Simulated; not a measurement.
Lv, configuration [Rn] 5f14 6d10 7s1 7p4 7d1 (a chosen configuration; the ground configuration is not known).

Method: scalar-relativistic Kohn-Sham, exchange-only r2SCAN, spin-unpolarised, spherical densities, finite nucleus; meta-GGA in the generalised Kohn-Sham scheme; Fermi nuclear charge, rms radius 6.12 fm (estimated from 0.836 A^(1/3) + 0.57 fm); computed with a radial shooting solver on a logarithmic mesh with Libxc functionals.

Energy parts (hartree):
| part | energy |
|---|---|
| total | -51643.4275 |
| kinetic | 70731.4220 |
| electron-nucleus | -139726.9998 |
| Hartree | 18073.7722 |
| exchange | -721.6219 |

Orbitals (lengths in bohr, moments of r in powers of bohr):
orbital  occ.  eigenvalue (hartree)      <r^2>       <r>
1s          2             -7798.669  0.0001233  0.009131
2s          2             -1619.317   0.001783   0.03841
2p          6             -1182.770   0.001944   0.03966
3s          2             -439.1316    0.01171    0.1008
3p          6             -323.0668    0.01455    0.1118
3d         10             -257.7657    0.01255    0.1037
4s          2             -128.6009    0.05222    0.2150
4p          6             -91.05821    0.06783    0.2444
4d         10             -66.15251    0.07345    0.2529
4f         14             -43.77181    0.06586    0.2393
5s          2             -35.04572     0.2002    0.4232
5p          6             -22.53568     0.2728    0.4933
5d         10             -13.30313     0.3459    0.5530
6s          2              -7.33266     0.7955    0.8452
5f         14              -4.91208     0.4733    0.6400
6p          6              -3.77172      1.237     1.053
6d         10              -1.20651      2.200     1.391
7s          1              -0.98691      4.202     1.936
7p          4              -0.32504      8.996     2.820
7d          1              -0.01060      126.2     10.07

The highest occupied level is 7d at -0.289 eV. Summed over all electrons, <r^2> = 211.9 bohr^2, which gives a Langevin (diamagnetic) susceptibility term of -168 x 10^-6 cm^3/mol.

Cost: the run behind this took 0.19 s (wall time) on one thread (processor not recorded).
